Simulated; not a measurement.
Neutral roentgenium, 111 electrons, occupied as [Rn] 5f14 6d8 7s1 6f2 (a chosen configuration; the ground configuration is not known).

Method: scalar-relativistic Kohn-Sham, OLYP, spin-polarised, spherical densities, finite nucleus; open shells are filled with parallel spins first (spin-orbit coupling, left out, can overturn this in heavy ions); Fermi nuclear charge, rms radius 6.05 fm (estimated from 0.836 A^(1/3) + 0.57 fm); computed with a radial shooting solver on a logarithmic mesh with Libxc functionals.

Energy parts (eV):
| part | energy |
|---|---|
| total | -1246103.08 |
| kinetic | 1635830.32 |
| electron-nucleus | -3307398.91 |
| Hartree | 444080.07 |
| exchange-correlation | -18614.56 |

Orbitals (lengths in bohr, moments of r in powers of bohr; r(max) is where P^2 peaks):
orbital  occ.  eigenvalue (eV)    r(max)      <r^4>       <r>
1s up       1        -187472.2  0.005403  6.599e-08  0.009983
1s down     1        -187472.2  0.005403  6.599e-08  0.009983
2s up       1        -38013.59   0.03492  8.079e-06   0.04191
2s down     1        -38013.50   0.03492  8.079e-06   0.04191
2p up       3        -28761.53   0.03224  9.640e-06   0.04205
2p down     3        -28761.45   0.03224  9.640e-06   0.04205
3s up       1        -10170.50    0.1010  0.0002873    0.1093
3s down     1        -10170.45    0.1010  0.0002873    0.1093
3p up       3        -7698.442    0.1092  0.0004210    0.1187
3p down     3        -7698.394    0.1092  0.0004209    0.1187
3d up       5        -6167.514   0.09047  0.0003389    0.1095
3d down     5        -6167.444   0.09047  0.0003389    0.1095
4s up       1        -2895.477    0.2238   0.005371    0.2332
4s down     1        -2895.397    0.2238   0.005371    0.2332
4p up       3        -2094.984    0.2499   0.008649    0.2611
4p down     3        -2094.906    0.2499   0.008648    0.2611
4d up       5        -1512.268    0.2526    0.01052    0.2696
4d down     5        -1512.177    0.2526    0.01052    0.2696
4f up       7        -966.7882    0.2129   0.009622    0.2561
4f down     7        -966.7013    0.2129   0.009621    0.2561
5s up       1        -750.8958    0.4464    0.07829    0.4610
5s down     1        -750.7191    0.4464    0.07829    0.4611
5p up       3        -485.0622    0.5106     0.1426    0.5328
5p down     3        -484.9050    0.5106     0.1426    0.5328
5d up       5        -273.9234    0.5621     0.2471    0.6022
5d down     5        -273.7633    0.5621     0.2467    0.6021
6s up       1        -143.2298    0.8902      1.417    0.9496
6s down     1        -142.6731    0.8893      1.399    0.9473
5f up       7         -80.5702    0.6250     0.6479    0.7286
5f down     7         -80.2925    0.6249     0.6374    0.7269
6p up       3         -73.2135     1.083      3.662     1.191
6p down     3         -72.0931     1.080      3.566     1.184
6d up       5         -21.8631     1.416      17.02     1.684
7s up       1         -21.2134     2.026      47.44     2.261
6d down     3         -19.9902     1.402      18.00     1.686
7s down     0         -19.2810     2.033      56.62     2.336
7p up       0          -9.0042     2.751      203.0     3.188
7p down     0          -8.5398     2.995      254.2     3.419
7d up       0          -2.0979     5.937       4417     6.836
6f up       2          -0.5313     9.570      22890     10.21

The highest occupied level is 6f up at -0.531 eV. The configuration is held as typed, so some empty levels lie below it. Summed over all electrons, <r^2> = 297.9 bohr^2, which gives a Langevin (diamagnetic) susceptibility term of -236 x 10^-6 cm^3/mol. The spin density at the nucleus is 1916 e/bohr^3 (1s 5, 2s -5, 3s 3, 4s 3, 5s 2, 6s -82, 7s 1990). The electron density at the nucleus is 3.7e+07 e/bohr^3 (large components only). Spin moment in Bohr magnetons: 5.

Cost: the calculation behind this took 0.81 s of wall time on one thread (processor not recorded).
